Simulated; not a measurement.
## Ligand exchange: C2H8O2Si + C2H8Si → C2H10OSi2 + C2H6O

Gas-phase species: C2H8O2Si `CO[SiH](C)O`, singlet; C2H8Si `CC[SiH3]`, singlet; C2H10OSi2 `CO[SiH](C)[SiH3]`, singlet; C2H6O (ethanol) `CCO`, singlet. The partners trade OH for SiH3: Si–OH and C–SiH3 bonds give way to Si–SiH3 and C–OH.

Shapes, held fixed at every level: PBE0-D4/def2-TZVP. Flexible molecules stand in one conformer, not always the lowest. Programs: an electronic-structure code. Electronic energies: no zero-point or thermal term.

```json
{"level": "HF/def2-TZVPP", "kind": "Hartree–Fock", "ΔE (kJ/mol)": "+200.0", "less CCSD(T)/CBS estimate": "+5.5"}
{"level": "PBE0-D4/def2-TZVPP", "kind": "global hybrid", "ΔE (kJ/mol)": "+177.3", "less CCSD(T)/CBS estimate": "-17.2"}
{"level": "wB97M-V/def2-TZVPP", "kind": "range-separated hybrid", "ΔE (kJ/mol)": "+196.6", "less CCSD(T)/CBS estimate": "+2.1"}
{"level": "B2PLYP/def2-TZVPP", "kind": "double hybrid", "ΔE (kJ/mol)": "+194.3", "less CCSD(T)/CBS estimate": "-0.2"}
{"level": "CCSD(T)/def2-TZVPP", "kind": "coupled cluster or CI", "ΔE (kJ/mol)": "+191.9", "less CCSD(T)/CBS estimate": "-2.6"}
{"level": "CCSD/def2-TZVPP", "kind": "coupled cluster or CI", "ΔE (kJ/mol)": "+193.8", "less CCSD(T)/CBS estimate": "-0.7"}
{"level": "CCSD(T)/CBS estimate", "kind": "coupled cluster or CI", "ΔE (kJ/mol)": "+194.5", "less CCSD(T)/CBS estimate": "0.0"}
```

The highest level, CCSD(T)/CBS estimate, gives ΔE = +194.5 kJ/mol; the levels span +177.3 to +200.0. The column of differences is taken from that level and isn't an error. No measured value is set beside it here. The CBS estimate extrapolates MP2 from def2-TZVPP and def2-QZVPP and adds CCSD(T) − MP2 in the triple-zeta set, cores frozen.

Timing: 22 timed runs behind this (inputs of 9 to 15 atoms) took 2.2 s to 1.7 min of wall time each (median 11 s), on 2 threads of AMD EPYC 7R13 (where recorded), plus one NVIDIA H100 GPU for 10 of the runs. Some hosts and some GPUs were shared, and the program was a development build.
